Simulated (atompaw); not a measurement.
gold (Au) PAW (atompaw): all-electron and pseudo phase curves

- Element: gold (Au)
- Generator: atompaw 4.2.0.5
- Type: PAW
- Functional: PBEsol
- Relativity: scalar-relativistic
- Frozen core: [Kr] 4d10 4f14
- Valence charge: 19
- Reference configuration: 5s2 5p6 5d9 6s0 6p0 (charge +2)
- Partial waves: 5s (bound): rc 1.10 bohr; 6s (bound, empty): rc 1.30 bohr; 5p (bound): rc 1.55 bohr; 6p (bound, empty): rc 2.10 bohr; 5d (bound): rc 2.10 bohr; 5d channel at -0.25 Ry: rc 2.10 bohr
- Local potential: ultrasoft scheme with l = 3 at -0.5 Ry, radius 1.90 bohr
- Core correction: smooth core density matched at 1.60 bohr
- Augmentation charge: besselshape compensation charge, radius 1.75 bohr; PAW radius 2.10 bohr; waves and projectors: custom rrkj gramschmidtortho

The phase is arctan(r·u′/u) with u = r·R(r), unwrapped; energies in Ry, scanned from -12 to 5 Ry. A pole is an energy at which the radial function vanishes at the test radius. The pseudo phase is shifted by a multiple of π to meet the all-electron one at the reference energy, and phase errors are pseudo minus all-electron; the curves can meet again beyond the range given. Levels narrower than the energy grid can be missing from the lists of poles.

```json
{"channel": "s", "radius (bohr)": "2.10", "reference energy (Ry)": "-1.67", "poles, all-electron": "-9.50, 2.83", "poles, pseudo": "-9.50, 2.67", "unbroken range about the reference energy with phases within 0.05 rad": "the whole range", "phase error 1 Ry above the reference energy (rad)": "-0.002"}
{"channel": "p", "radius (bohr)": "2.10", "reference energy (Ry)": "-1.07", "poles, all-electron": "-5.78", "poles, pseudo": "-5.78", "unbroken range about the reference energy with phases within 0.05 rad": "the whole range", "phase error 1 Ry above the reference energy (rad)": "-0.005"}
{"channel": "d", "radius (bohr)": "2.10", "reference energy (Ry)": "-2.01", "poles, all-electron": "-1.13", "poles, pseudo": "-1.13, 4.83", "unbroken range about the reference energy with phases within 0.05 rad": "below 1.8", "phase error 1 Ry above the reference energy (rad)": "-0.000"}
```

Phases in the p channel:

| E (Ry) | all-electron | pseudo |
| --- | --- | --- |
| -12.00 | 1.413 | 1.413 |
| -11.76 | 1.411 | 1.410 |
| -11.52 | 1.409 | 1.408 |
| -11.28 | 1.406 | 1.406 |
| -11.04 | 1.404 | 1.403 |
| -10.80 | 1.401 | 1.400 |
| -10.56 | 1.398 | 1.397 |
| -10.32 | 1.395 | 1.394 |
| -10.08 | 1.392 | 1.391 |
| -9.84 | 1.388 | 1.387 |
| -9.60 | 1.384 | 1.383 |
| -9.36 | 1.380 | 1.379 |
| -9.12 | 1.376 | 1.375 |
| -8.88 | 1.371 | 1.369 |
| -8.64 | 1.365 | 1.364 |
| -8.40 | 1.359 | 1.357 |
| -8.16 | 1.351 | 1.350 |
| -7.92 | 1.343 | 1.341 |
| -7.68 | 1.332 | 1.331 |
| -7.44 | 1.319 | 1.317 |
| -7.20 | 1.301 | 1.299 |
| -6.96 | 1.274 | 1.273 |
| -6.72 | 1.229 | 1.228 |
| -6.48 | 1.128 | 1.126 |
| -6.24 | 0.661 | 0.657 |
| -6.00 | -1.271 | -1.271 |
| -5.76 | -1.584 | -1.584 |
| -5.52 | -1.669 | -1.669 |
| -5.28 | -1.711 | -1.712 |
| -5.04 | -1.738 | -1.739 |
| -4.80 | -1.759 | -1.760 |
| -4.56 | -1.777 | -1.778 |
| -4.32 | -1.792 | -1.793 |
| -4.08 | -1.808 | -1.808 |
| -3.84 | -1.823 | -1.824 |
| -3.60 | -1.839 | -1.839 |
| -3.36 | -1.855 | -1.856 |
| -3.12 | -1.873 | -1.874 |
| -2.88 | -1.893 | -1.894 |
| -2.64 | -1.916 | -1.917 |
| -2.40 | -1.942 | -1.942 |
| -2.16 | -1.972 | -1.972 |
| -1.92 | -2.007 | -2.007 |
| -1.68 | -2.050 | -2.050 |
| -1.44 | -2.102 | -2.103 |
| -1.20 | -2.169 | -2.169 |
| -0.96 | -2.255 | -2.255 |
| -0.72 | -2.369 | -2.369 |
| -0.48 | -2.522 | -2.524 |
| -0.24 | -2.730 | -2.733 |
| 0.00 | -2.998 | -3.004 |
| 0.24 | -3.304 | -3.315 |
| 0.48 | -3.600 | -3.614 |
| 0.72 | -3.844 | -3.859 |
| 0.96 | -4.029 | -4.044 |
| 1.20 | -4.165 | -4.179 |
| 1.44 | -4.266 | -4.280 |
| 1.68 | -4.343 | -4.357 |
| 1.92 | -4.404 | -4.417 |
| 2.16 | -4.452 | -4.465 |
| 2.40 | -4.491 | -4.504 |
| 2.64 | -4.524 | -4.537 |
| 2.88 | -4.552 | -4.565 |
| 3.12 | -4.576 | -4.589 |
| 3.36 | -4.597 | -4.610 |
| 3.60 | -4.615 | -4.629 |
| 3.84 | -4.632 | -4.646 |
| 4.08 | -4.647 | -4.661 |
| 4.32 | -4.660 | -4.676 |
| 4.56 | -4.673 | -4.689 |
| 4.80 | -4.684 | -4.701 |

The atompaw run behind this needed 17 s on one thread (processor not recorded).
